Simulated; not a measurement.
The numbers below are computed, except where a source is named.
Ru3+, configuration [Kr] 4d4 5d1 (not the ground configuration). Code: a radial shooting solver on a logarithmic mesh with Libxc functionals. Model: scalar-relativistic Kohn-Sham, BLYP, spin-polarised, spherical densities, point nucleus; open shells are filled with parallel spins first (spin-orbit coupling, left out, can overturn this in heavy ions).

Unscreened Slater integrals over Kohn-Sham orbitals (hartree). They are taken over the spin-up orbitals.

| integral | value |
|---|---|
| F0(5d,5d) | 0.23876 |
| F2(5d,5d) | 0.12876 |
| F4(5d,5d) | 0.088061 |
| F0(5d,4d) | 0.30461 |
| F2(5d,4d) | 0.074086 |
| F4(5d,4d) | 0.034298 |
| G0(5d,4d) | 0.020211 |
| G2(5d,4d) | 0.024578 |
| G4(5d,4d) | 0.019957 |
| F0(5d,4p) | 0.31270 |
| F2(5d,4p) | 0.062764 |
| G1(5d,4p) | 0.033138 |
| G3(5d,4p) | 0.024026 |
| F0(5d,4s) | 0.31559 |
| G2(5d,4s) | 0.030792 |
| F0(4d,4d) | 0.65535 |
| F2(4d,4d) | 0.33350 |
| F4(4d,4d) | 0.22014 |
| F0(4d,4p) | 0.72364 |
| F2(4d,4p) | 0.36262 |
| G1(4d,4p) | 0.45607 |
| G3(4d,4p) | 0.28046 |
| F0(4d,4s) | 0.74645 |
| G2(4d,4s) | 0.33579 |
| F0(4p,4p) | 0.82000 |
| F2(4p,4p) | 0.43254 |
| F0(4p,4s) | 0.85437 |
| G1(4p,4s) | 0.58142 |
| F0(4s,4s) | 0.89420 |

Derived for the open shells (J is the average intra-shell exchange parameter used in DFT+U). 4d: Racah B = F2/49 - 5 F4/441 = 0.004310 hartree, C = 35 F4/441 = 0.01747 hartree, C/B = 4.05, F4/F2 = 0.660, J = (F2 + F4)/14 = 0.03955 hartree. 5d: Racah B = F2/49 - 5 F4/441 = 0.001629 hartree, C = 35 F4/441 = 0.006989 hartree, C/B = 4.29, F4/F2 = 0.684, J = (F2 + F4)/14 = 0.01549 hartree.

Cost: the run behind this took 0.27 s of wall time on one thread (processor not recorded).
